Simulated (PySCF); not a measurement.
**How methods differ on the ionisation energy of Es⁵⁵⁺**

Es⁵⁵⁺ [Kr] 4d8 (3F) → Es⁵⁶⁺ [Kr] 4d7 (4F), as a difference of total energies. Computed with PySCF 2.14 in an uncontracted even-tempered set (18 s from 8 bohr⁻², ratio 2.5; 14 p from 10 bohr⁻², ratio 2.5; 8 d from 10 bohr⁻², ratio 2.5; 4 f from 48 bohr⁻², ratio 2.7; 3 g from 72 bohr⁻², ratio 2.7), with scalar relativity by spin-free X2C-1e. The calculations carry no spin-orbit coupling.

```csv
method,ionisation energy (eV)
UHF,3481.8
B3LYP,3483.8
MN15,3484.4
```

Spin-orbit coupling is strong in these open shells (close to jj coupling). The scalar numbers leave it out and a first-order estimate fails, so it can dominate the gap to the real levels.

Breit and QED terms and the two-electron picture change are absent.

For comparison: 3449 ± 5 eV (theoretical estimate listed by NIST; NIST Atomic Spectra Database, ionization energies).
